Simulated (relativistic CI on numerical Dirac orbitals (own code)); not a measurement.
Computed by Dirac-Coulomb-Breit CI, KLI orbitals optimised for each configuration, model QED (radiative potential, 1s self-energy scaled to tabulated hydrogen-like ionisation energies), valence Slater integrals scaled by 0.85, P86 correlation energy added to each configuration (own radial code, finite nucleus).

CI space (outside the closed core [Rn]): 5f14.7s2, 5f14.7s.6d, 5f14.6d2, 5f14.7s.7p, 5f14.6d.7p, 5f14.7p2, 5f14.7s.7d, 5f14.6d.7d, 5f14.7s.7f, 5f14.6d.6f, 5f14.7s.8s, 5f14.7d2, 5f14.6d.8s, 5f14.7s.8p, 5f14.6d.7f, 5f14.5g.6d, 5f14.6f2, 5f14.7s.6f, 5f14.7p.7d, 5f14.7s.9s, 5f14.7s.8d, 5f14.6f.7p, 5f14.7s.9p, 5f14.7f2, 5f14.5g2, 5f14.7s.10s, 5f13.7s2.6d, 5f14.7s.5g, 5f14.7s.9d, 5f14.7p.7f, 5f14.6f.8s, 5f14.5g.7p, 5f13.7s2.5g. Double excitations out of closed p, d and f shells are left out; levels of such configurations are missing from the list, as are those of other unlisted configurations, and high levels can miss mixing partners. These lack a partner that the ground configuration has and come out too high: 5f13.7s2.6d, 5f13.7s2.5g.

For a near-neutral ion this model can misplace configurations by up to about 10,000 cm⁻¹ (more where the count of f electrons changes) and terms by 10 to 25 % of their spread. Rates follow the energies as ν³ (E1, M1) or ν⁵ (E2), so they and the lifetimes can be off by large factors. The fine structure of a lone outer electron comes out too small, for d and f at times inverted, and misplaced configurations move strength between like terms.

Outline of the computed level scheme of Rf III. Lowest level of each configuration: 5f14.7s2 1S_0 at 0.0000 eV; 5f14.7s.6d 3D_1 at 0.7863 eV; 5f14.6d2 3F_2 at 2.3937 eV; 5f14.7s.7p 3P°_0 at 4.4819 eV; 5f14.6d.7p 3F°_2 at 5.9249 eV; 5f14.7p2 3P_0 at 11.8599 eV; 5f14.7s.8s 3S_1 at 12.2750 eV; 5f14.6d.8s 3D_1 at 12.7395 eV; 5f14.7s.7d 1D_2 at 13.1332 eV.

Some strong electric-dipole decays among the lowest 43 levels: 5f14.6d.7p 3P°_0 → 5f14.7s.6d 3D_1 (1.7e+09 s⁻¹); 5f14.7s.7d 3D_2 → 5f14.7s.7p 3P°_1 (1.3e+09 s⁻¹); 5f14.6d.7p 3F°_4 → 5f14.7s.6d 3D_3 (1.2e+09 s⁻¹); 5f14.7s.7p 1P°_1 → 5f14.7s2 1S_0 (1.1e+09 s⁻¹); 5f14.6d.7p 1P°_1 → 5f14.7s.6d 1D_2 (1.0e+09 s⁻¹); 5f14.6d.7p 3D°_3 → 5f14.7s.6d 3D_2 (8.3e+08 s⁻¹); 5f14.6d.7p 3P°_1 → 5f14.7s.6d 3D_1 (7.9e+08 s⁻¹); 5f14.7p2 3P_1 → 5f14.6d.7p 3D°_2 (7.7e+08 s⁻¹).

Rates of lines that live on the mixing of spin multiplicities can be off by large factors.

LS names give the leading component of a level, which can be under half, so a name can repeat, a term be missing and a line seem to break the LS rules.

Time and hardware: the run behind this took 6.4 s (wall time) on one thread of Arm Neoverse V1. The host was shared, so the time is rough.
